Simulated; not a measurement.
Harmonic frequencies (cm⁻¹) at PBE0-D4/def2-TZVP from the program: 69, 91, 106, 183, 210, 247, 320, 477, 504, 565, 698, 851, 918, 1012, 1085, 1087, 1117, 1148, 1165, 1181, 1254, 1273, 1328, 1349, 1395, 1416, 1426, 1431, 1510, 1511, 3065, 3071, 3081, 3110, 3131, 3133.

Each molecule was computed in one conformer, which needn't be the lowest.

Problem. Which molecule is it?
A. `C[C@H](F)[C@H](F)C(F)F`
B. `FCC(CF)C(F)F`
C. `FC(F)CCC(F)F`
D. `CC(F)(F)CC(F)F`

Solution. B.

Wall-clock times of runs on species here: PBE0-D4/def2-TZVP vibrational analysis (4 runs), 3.1 to 3.6 min each. They ran on one NVIDIA H100 GPU, with 2 threads of AMD EPYC 7R13. Shared hosts and GPUs; development build.
